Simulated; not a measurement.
Isolated molecules relaxed with PBE0-D4/def2-TZVP; ΔE leaves out vibrations. CCSD(T)/CBS adds triple-zeta CCSD(T) − MP2 to the extrapolated MP2 energy (def2 sets, frozen cores). DFT in def2-TZVPP. B3LYP here is the variant with VWN-RPA as its local correlation; programs differ in this. Elements past krypton have def2 core potentials. For Sn outer-core shells are correlated without core-valence functions, which leaves a few kJ/mol of doubt a bond. One conformer a species, not always the lowest.

Consider the cleavage of the B–Si bond: `B[SiH](Cl)[SnH3]` + `CB(N)N` → `BNB(C)N` + `Cl[SiH2][SnH3]`.

(1) Is it downhill or uphill in electronic energy at CCSD(T)/CBS, and by how much? (Best estimate.)

(2) What do these levels give: r2SCAN-D4, B3LYP, LC-ωPBE, SCS-MP2/def2-TZVPP, HF/CBS(def2), CCSD/CBS(def2)? (Estimate.)

Largest T1 diagnostic among the species: 0.013.

Results:

(1) Computed: Downhill: ΔE = -143.2 kJ/mol.

(2) The program gave: r2SCAN-D4 -131.5, B3LYP -152.7, LC-ωPBE -149.0, SCS-MP2/def2-TZVPP -153.8, HF/CBS(def2) -210.2, CCSD/CBS(def2) -153.2 kJ/mol.

From PBE to PBE0 (25 % exact exchange), in def2-TZVPP and without D4, ΔE moves by −14.3 kJ/mol. The D4 term adds +4.0 kJ/mol with B3LYP and +2.0 kJ/mol with PBE0; it sums over pairs of atoms, weighted by their polarisabilities, and B3LYP, whose exchange is more repulsive, gets the larger term. In def2-TZVPP, CCSD(T) changes the Hartree–Fock value by +63.2 kJ/mol (the triples alone add +10.0 kJ/mol) and MP2 changes it by +68.8 kJ/mol.

Wall times of runs on species here (8 to 13 atoms): LC-wPBE/def2-TZVPP single point (3 runs), 2.4 to 3.6 s each; r2SCAN-D4/def2-TZVPP single point (4 runs), 3.7 to 7 s each; PBE0-D4/def2-TZVP relaxation (4 runs), 20 s to 3 min each; PBE0-D4/def2-TZVP vibrational analysis (4 runs), 2 to 2.9 min each. They ran on 2 to 4 threads of various AMD EPYC and Arm Neoverse processors. The hosts were shared, and the program was a development build.
